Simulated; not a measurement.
One change: `C=C(C)C=O` becomes `C=C(C)I`.

PBE0-D4/def2-TZVP geometries, multiplicity 1. Each molecule was computed in one conformer, which needn't be the lowest.

Elements past krypton have def2 core potentials.

```csv
property,`C=C(C)C=O`
HOMO energy (PBE/def2-TZVPP) / eV,-5.88
HOMO energy (B3LYP/def2-TZVPP) / eV,-7.28
HOMO–LUMO gap (PBE0/def2-TZVPP) / eV,5.82
size of the dipole moment (B3LYP/def2-TZVPP) / D,2.94
size of the dipole moment (ωB97M-V/def2-TZVPP) / D,2.88
LUMO energy (PBE0/def2-TZVPP) / eV,-1.70
```

**Question.** Give the same properties after the change, and the shifts. (Estimate.)

**Answer.** The program gave:
| property | `C=C(C)I` | shift |
| --- | --- | --- |
| HOMO energy (PBE/def2-TZVPP) / eV | -5.89 | -0.01 |
| HOMO energy (B3LYP/def2-TZVPP) / eV | -6.74 | 0.54 |
| HOMO–LUMO gap (PBE0/def2-TZVPP) / eV | 6.32 | 0.50 |
| size of the dipole moment (B3LYP/def2-TZVPP) / D | 1.55 | -1.39 |
| size of the dipole moment (ωB97M-V/def2-TZVPP) / D | 1.56 | -1.32 |
| LUMO energy (PBE0/def2-TZVPP) / eV | -0.64 | 1.06 |

With PBE0 the HOMO rises by 0.56 eV and the LUMO rises by 1.06 eV, so the gap widens by about 0.50 eV. PBE moves the HOMO by -0.01 eV and ωB97M-V by 0.88 eV. Dipoles are sizes alone; their direction can turn.

B3LYP here is the variant with VWN-RPA as its local correlation; programs differ in this.

Spin–orbit coupling is left out; it splits and shifts lone-pair levels of the heavy atoms by tenths of an eV.

Positive LUMOs are unbound, so they and the gaps depend on the basis.

Wall-clock times of runs on species here (9 to 11 atoms): PBE0-D4/def2-TZVPP single point (2 runs), 2.2 s each; B97M-V/def2-TZVPP single point, 7.5 s; wB97M-V/def2-TZVPP single point (2 runs), 9 s each; PBE0-D4/def2-TZVP relaxation (2 runs), 18 to 20 s each; PBE0-D4/def2-TZVP vibrational analysis, 2 min. They ran on 4 threads of Arm Neoverse V1. The hosts were shared with other jobs. The program was a development build.
